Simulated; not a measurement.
Reactions of C6H15N (`CCCNCCC`).

Calculated with an electronic-structure code (gas phase, PBE0-D4/def2-TZVP geometries, no zero-point term in ΔE). CCSD(T)/CBS adds triple-zeta CCSD(T) − MP2 to the extrapolated MP2 energy (def2 sets, frozen cores). This one scheme is used for every species, atoms too. For atomizations the MP2-based limit and the directly extrapolated one differ by several kJ/mol either way, and by 10 to 25 for some Ge, Se and Sn compounds, so smaller differences from it don't rank the levels. DFT in def2-TZVPP. B3LYP here is the variant with VWN-RPA as its local correlation; programs differ in this. No spin–orbit coupling; open shells (•) take unrestricted orbitals. Spin–orbit coupling would lower the free atoms: a little for C. def2 core potentials past Kr. For Zr outer-core shells are correlated without core-valence functions, so the limit isn't a true one: a few kJ/mol of doubt a bond, and 10 to 20 or more in all where bonds break to atoms. Each species was taken in one conformer, which may not be the lowest.

```csv
reaction,CCSD/CBS(def2) (kJ/mol),B3LYP-D4 (kJ/mol),B2PLYP (kJ/mol),CCSD(T)/CBS(def2) (kJ/mol)
`CCCNCCC` + `Oc1ccccc1` → `CCOc1ccccc1` + `CCCNC`,41,32,35,40
`CCCNCCC` + `CCO` → `CCCOCC` + `CCCN`,9,7,6,10
`CCCNCCC` + `BC#C` → `C#CBCC` + `CCCNC`,-34,-36,-36,-33
`CCCNCCC` + H₂ → `CCCNC` + `CC`,-55,-56,-60,-50
`CCCNCCC` + `OCF` → `CCCOCF` + `CCCN`,8,7,4,9
`CCCNCCC` + CH₃SH → `CCCSC` + `CCCN`,-21,-20,-20,-22
`CCCNCCC` → 6 C• + 15 H• + N•,8480,8601,8505,8580
`CCCNCCC` + `SCc1ccccc1` → `CCSCc1ccccc1` + `CCCNC`,10,3,10,7
`CCCNCCC` + `C[NH][Zr]([OH])([OH])[OH]` → `CC[N](C)[Zr]([OH])([OH])[OH]` + `CCCNC`,29,22,26,25
`CCCNCCC` + H–F → `CCCF` + `CCCN`,17,8,6,21
```

Largest T1 diagnostic: 0.016, for `C[NH][Zr]([OH])([OH])[OH]`.

Wall times of runs on species here (2 to 22 atoms): PBE0-D4/def2-TZVPP single point (21 runs), 0.05 to 6.5 s each on 2 to 8 threads, plus one NVIDIA H100 GPU for 7 of the runs; PBE0-D4/def2-TZVP vibrational analysis (15 runs), 0.15 s to 4.7 min each on 2 to 8 threads, plus one NVIDIA H100 GPU for 2 of the runs. They ran on various AMD EPYC, Arm Neoverse and Intel Xeon processors (where recorded). Some hosts and some GPUs were shared, and the program was a development build.
